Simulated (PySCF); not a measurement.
PySCF was given this input:
```python
from pyscf import gto, scf, dft

mol = gto.M(
    atom='''
Te   -0.00572274    0.01236630    0.26693104
Cl    1.11337271   -1.43495632   -1.08899499
Cl    1.85279584    1.50725672    0.73992591
Cl   -1.06293622    1.32596783   -1.26356022
Cl   -1.88572747   -1.43609457    0.79613434
''',
    basis='sto-3g',
    charge=1,
    spin=1,
    verbose=4,
)

mf = dft.UKS(mol)
mf.xc = 'b3lyp'
mf.grids.atom_grid = (99, 590)
mf.grids.prune = None
mf.kernel()
```

Give the number of basis functions at the level B3LYP/STO-3G run with PySCF.

63

Give the nuclear repulsion energy at the level B3LYP/STO-3G.

1043.8919 Eh

What is the computed HOMO energy (B3LYP/STO-3G)?

-12.21 eV

What <S^2> does B3LYP/STO-3G give?

0.762

Estimate the Mulliken (on the basis functions themselves) charges in atom order that B3LYP/STO-3G returns for this input.

Te1 1.17, Cl2 -0.04, Cl3 -0.04, Cl4 -0.04, Cl5 -0.04

What is the computed total energy (B3LYP/STO-3G)?

-8369.6652 Eh

These values belong to the state on which the SCF converged, which isn't shown to be the lowest.
